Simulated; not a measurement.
Species: Ac LXVIII. Configuration: [Ar] 3d4 (the NIST ground configuration). Method: scalar-relativistic Kohn-Sham, PBE, spin-polarised, spherical densities, finite nucleus; open shells are filled with parallel spins first (spin-orbit coupling, left out, can overturn this in heavy ions); Fermi nuclear charge, rms radius 5.6697 fm; computed with a radial shooting solver on a logarithmic mesh with Libxc functionals.

Normalised radial functions P(r) = r R(r), r in bohr:

| r | 3d up |
|---|---|
| 0.00108 | 0.0001 |
| 0.00134 | 0.0002 |
| 0.00165 | 0.0004 |
| 0.002048 | 0.0007 |
| 0.002541 | 0.0012 |
| 0.003154 | 0.0021 |
| 0.003914 | 0.0037 |
| 0.004858 | 0.0065 |
| 0.006029 | 0.0114 |
| 0.007483 | 0.0200 |
| 0.009287 | 0.0349 |
| 0.01143 | 0.0590 |
| 0.01419 | 0.1008 |
| 0.01761 | 0.1695 |
| 0.02186 | 0.2793 |
| 0.02713 | 0.4484 |
| 0.03367 | 0.6971 |
| 0.04179 | 1.0413 |
| 0.05186 | 1.4801 |
| 0.06437 | 1.9797 |
| 0.07925 | 2.4414 |
| 0.09836 | 2.7757 |
| 0.1221 | 2.8225 |
| 0.1515 | 2.5016 |
| 0.188 | 1.8722 |
| 0.2334 | 1.1373 |
| 0.2896 | 0.5338 |
| 0.3595 | 0.1818 |
| 0.4461 | 0.0415 |

3d up: eigenvalue -7789.9 eV, 0 radial nodes, <r> = 0.134 bohr, 90 % of the charge inside 0.205 bohr.

Run time: the calculation behind this took 0.11 s (wall time) on one thread (processor not recorded).
